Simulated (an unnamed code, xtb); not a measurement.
**Two structures of C2H6BrGaS**

We compare a, a singlet given by its coordinates, with b, `[CH3][Ga]([SH])[CH2]Br`, a singlet. Both are isolated molecules in the gas phase, relaxed with r2SCAN-D4/def2-SVP; the shapes shown needn't be the lowest conformers.

a (Å):

```xyz
11

C     0.2486   -0.3534    0.4948
C    -2.4153   -0.2011    2.6998
Br   -1.2360   -0.2451    4.2956
Ga   -1.1776    0.6253    1.3987
S    -1.3758    2.8003    1.0533
H     0.9869    0.3274    0.0472
H     0.7611   -1.0178    1.2079
H    -0.1733   -0.9825   -0.3061
H    -2.4484    2.9530    1.8615
H    -3.2995    0.3823    2.9885
H    -2.7027   -1.2436    2.5069
```

Close contacts (Å): C1–Ga4 1.95, C2–Br3 1.98, C2–Ga4 1.98, Br3–Ga4 3.03, Ga4–S5 2.21, C1–H6 1.10, C1–H7 1.10, C1–H8 1.10, C2–H10 1.10, C2–H11 1.10, S5–H9 1.35.

b (Å):

```xyz
11

C    -1.6322    0.6264   -1.0846
C     1.4503   -0.8045   -0.2783
Br    0.9122   -2.1893   -1.5632
Ga    0.0672    0.6019   -0.1331
S     0.5429    2.2713    1.2439
H    -1.4490    0.6274   -2.1710
H    -2.2016   -0.2884   -0.8547
H    -2.2391    1.5043   -0.8219
H     1.7530    1.7921    1.6104
H     2.4151   -0.4091   -0.6298
H     1.6272   -1.3176    0.6790
```

Task: Estimate which is lower in electronic energy at CCSD(T)/def2-SVP + ΔMP2/def2-TZVPP, and by roughly how much.

Result: Too close to call at this level: CCSD(T)/def2-SVP + ΔMP2/def2-TZVPP gives E(b) − E(a) = +3.33 kJ/mol.

Level by level:

```json
{"level": "r2SCAN-D4/def2-SVP", "geometry": "r2SCAN-D4/def2-SVP", "E(b) − E(a) (kJ/mol)": "+2.83", "departure from the last row (kJ/mol)": "−0.50", "job, with rough time for the two": "optimisation, 2 min"}
{"level": "HF/def2-SVP", "geometry": "r2SCAN-D4/def2-SVP", "E(b) − E(a) (kJ/mol)": "+1.59", "departure from the last row (kJ/mol)": "−1.74", "job, with rough time for the two": "part of the CCSD(T) run"}
{"level": "MP2/def2-SVP", "geometry": "r2SCAN-D4/def2-SVP", "E(b) − E(a) (kJ/mol)": "+3.18", "departure from the last row (kJ/mol)": "−0.15", "job, with rough time for the two": "part of the CCSD(T) run"}
{"level": "CCSD(T)/def2-SVP", "geometry": "r2SCAN-D4/def2-SVP", "E(b) − E(a) (kJ/mol)": "+3.71", "departure from the last row (kJ/mol)": "+0.38", "job, with rough time for the two": "single point"}
{"level": "CCSD(T)/def2-SVP + ΔMP2/def2-TZVPP", "geometry": "r2SCAN-D4/def2-SVP", "E(b) − E(a) (kJ/mol)": "+3.33", "departure from the last row (kJ/mol)": "", "job, with rough time for the two": "single point, 55 s"}
```

The largest departure from CCSD(T)/def2-SVP + ΔMP2/def2-TZVPP is that of HF/def2-SVP, 1.74 kJ/mol. A small imaginary or near-zero mode remains, so no thermal terms are given. Levels run at GFN2-xTB geometries aren't shown. The last row adds to CCSD(T) the change of the MP2 difference between the two basis sets, here −0.38 kJ/mol.

The correlated steps freeze 25 core orbitals; the filled d shell of Br and Ga is correlated, in a basis made for valence electrons. Codes used: unnamed code, xtb 6.7.1; the last row on 2 threads of Intel(R) Xeon(R) 6975P-C (Granite Rapids) on a shared host.
